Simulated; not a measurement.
A geometry optimisation was started from the structure below. Cyclotrisilazane, multiplicity 3.

```xyz
15

Si     1.6940    -0.4277    -0.4854
N      0.5276    -1.5515     0.1328
Si    -1.1703    -1.3169     0.4314
N     -1.4524     0.4293     0.5815
Si    -0.5489     1.7125    -0.0032
N      1.0882     1.1907    -0.2681
H      1.8136    -0.6642    -1.9923
H      2.9746    -0.5964     0.1978
H      0.8397    -2.4854     0.2236
H     -1.9537    -1.8588    -0.7254
H     -1.5518    -1.9536     1.7203
H     -2.3528     0.6218     0.9536
H     -0.5551     2.8231     0.9588
H     -1.1256     2.1959    -1.2792
H      1.7730     1.8811    -0.4460
```
Charge 0, spin multiplicity 3.

Task: What does the optimisation end at, by PBE0/def2-TZVP, unrestricted?

Result: After 57 energy evaluations the energy has fallen by 49.9 kcal/mol and it ends as a complex of H8N3Si3 + H (closest contact H7···H15 3.2 Å), SMILES N1[SiH]N[SiH2]N[SiH2]1.[H]. Against the intended bonding: No longer counted as bonds: Si1–H7 (1.53 → 4.70 Å). The end point (C1): very flat minimum (lowest mode 3i cm⁻¹; its symmetry is not resolved).

Final geometry:
```xyz
15

Si     1.5472    -0.9014    -0.3320
N      0.0295    -1.7262    -0.1655
Si    -1.3791    -1.3215     0.7576
N     -1.5145     0.3927     0.6758
Si    -0.4994     1.3237    -0.3673
N      1.1383     0.7701    -0.2371
H      3.5949     2.7788    -2.4167
H      2.5422    -1.2076     0.7534
H     -0.0531    -2.5725    -0.7103
H     -2.5087    -2.0704     0.1390
H     -1.3174    -1.7147     2.1945
H     -1.9225     0.8691     1.4657
H     -0.5531     2.7498     0.0490
H     -0.9699     1.1904    -1.7688
H      1.8657     1.4396    -0.0373
```

At this level the state lies 91.9 kcal/mol above the end found at multiplicity 1. At the end point <S²> = 2.00. Which piece holds the spin is not read from the run. Distances between the pieces and their soft modes are only loosely converged. Bonds are judged by distance (1.2 times the sum of covalent radii, 1.32 for bridging hydrogen, 1.5 where pieces are held stiffly; atoms across a flat four-ring of two O, N, S or halogen bridges, and doubly bridged s-block atoms, are not joined).

The first relaxation and Hessian took roughly 50 core-minutes.
